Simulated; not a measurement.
Species: Lr IV. Configuration: [Rn] 5f14.

All-electron calculation, Dirac Kohn-Sham, PBE, spin-unpolarised, spherical densities, point nucleus. Program: a radial shooting solver on a logarithmic mesh with Libxc functionals.

Energy parts (eV):
part                       energy
total                 -1028154.44
kinetic                1367433.26
electron-nucleus      -2753278.98
Hartree                 373876.97
exchange-correlation    -16185.69

Orbitals (lengths in bohr, moments of r in powers of bohr; r(max) is where P^2 peaks; r(90%) holds 90 % of the orbital's charge):
orbital  occ.  eigenvalue (eV)    r(max)  r(90%)  small-component weight
1s1/2       2        -153873.7  0.006450  0.0214                1.68e-01
2s1/2       2        -30078.44   0.04032  0.0750                4.06e-02
2p1/2       2        -29079.05   0.02769  0.0643                4.07e-02
2p3/2       4        -22232.71   0.03820  0.0801                3.25e-02
3s1/2       2        -7871.008    0.1148   0.183                1.41e-02
3p1/2       2        -7422.307    0.1056   0.175                1.41e-02
3p3/2       4        -5798.351    0.1261   0.204                1.16e-02
3d3/2       4        -5131.948   0.09608   0.181                1.15e-02
3d5/2       6        -4828.519    0.1013   0.189                1.10e-02
4s1/2       2        -2149.633    0.2545   0.380                5.34e-03
4p1/2       2        -1942.073    0.2498   0.380                5.23e-03
4p3/2       4        -1495.388    0.2882   0.435                4.30e-03
4d3/2       4        -1179.883    0.2746   0.435                4.08e-03
4d5/2       6        -1102.302    0.2850   0.451                3.87e-03
4f5/2       6        -686.5911    0.2365   0.440                3.52e-03
4f7/2       8        -664.6653    0.2409   0.447                3.44e-03
5s1/2       2        -522.2914    0.5147   0.754                1.90e-03
5p1/2       2        -435.5831    0.5242   0.781                1.79e-03
5p3/2       4        -316.9930    0.5999   0.899                1.42e-03
5d3/2       4        -193.2105    0.6309   0.996                1.19e-03
5d5/2       6        -175.9160    0.6541    1.04                1.11e-03
6s1/2       2         -96.3258     1.072    1.67                4.66e-04
6p1/2       2         -69.9792     1.156    1.86                3.77e-04
6p3/2       4         -51.1937     1.375    2.25                2.56e-04
5f5/2       6         -38.6467    0.7560    1.53                6.40e-04
5f7/2       8         -35.9801    0.7725    1.59                6.06e-04

The highest occupied level is 5f7/2 at -35.980 eV. Summed over all electrons, <r^2> = 46.55 bohr^2, which gives a Langevin (diamagnetic) susceptibility term of -36.9 x 10^-6 cm^3/mol. The density falls to 0.001 e/bohr^3 at r = 3.24 bohr. For comparison, the ionisation energy in NIST's Atomic Spectra Database is 43.6 eV (semi-empirical). In exact Kohn-Sham theory the highest level is minus the ionisation energy, but local and semilocal functionals leave it too shallow, through self-interaction and a potential that decays too fast; potentials with the right tail come closer.

Run on one thread of a shared host, so times are rough (Arm Neoverse N1): 0.29 s of CPU time, 0.29 s wall, 15 iterations on 2546 mesh points.
